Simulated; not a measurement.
C2H6F2Si (`C[Si](C)(F)F`), 11 atoms. Charge 0, multiplicity 1. All runs use 4 threads of an Arm Neoverse V2 on a shared host. Correlated methods freeze the cores.

Question: Give the basis size and wall time and peak host memory of each of these runs. RHF-CCSD(T)/def2-SVP energy; RKS PBE0-D4/def2-SVP energy; RKS PBE0-D4/def2-QZVPP energy; RKS CAM-B3LYP-D4/def2-TZVPP energy; RKS ωB97M-V/def2-SVP energy; RKS BLYP-D4/def2-TZVPP energy; RKS ωB97M-V/def2-TZVPP energy and forces; RKS PBE0-D4/def2-TZVP frequencies; direct RPA on PBE orbitals/def2-TZVPP energy; RKS r2SCANh-D4/def2-TZVPP energy; RKS ωB97M-V/def2-QZVPP energy; RHF-MP2/def2-QZVPP energy. (Estimate.)

Answer: Computed: Other jobs shared the machine, so times are rough.

```csv
level,job,functions,wall time,peak host memory (GiB)
RKS PBE0-D4/def2-SVP,energy,104,0.85 s,0.44
RKS BLYP-D4/def2-TZVPP,energy,250,1.6 s,0.32
RKS CAM-B3LYP-D4/def2-TZVPP,energy,250,2.9 s,0.68
RKS ωB97M-V/def2-SVP,energy,104,3.4 s,0.44
RKS r2SCANh-D4/def2-TZVPP,energy,250,4.4 s,0.62
direct RPA on PBE orbitals/def2-TZVPP,energy,250,4.7 s,0.6
RHF-CCSD(T)/def2-SVP,energy,104,4.8 s,0.5
RKS PBE0-D4/def2-QZVPP,energy,478,7 s,1.6
RKS ωB97M-V/def2-TZVPP,energy and forces,250,10 s,0.89
RKS ωB97M-V/def2-QZVPP,energy,478,16 s,2
RHF-MP2/def2-QZVPP,energy,478,18 s,2.9
RKS PBE0-D4/def2-TZVP,frequencies,197,120 s,0.49
```
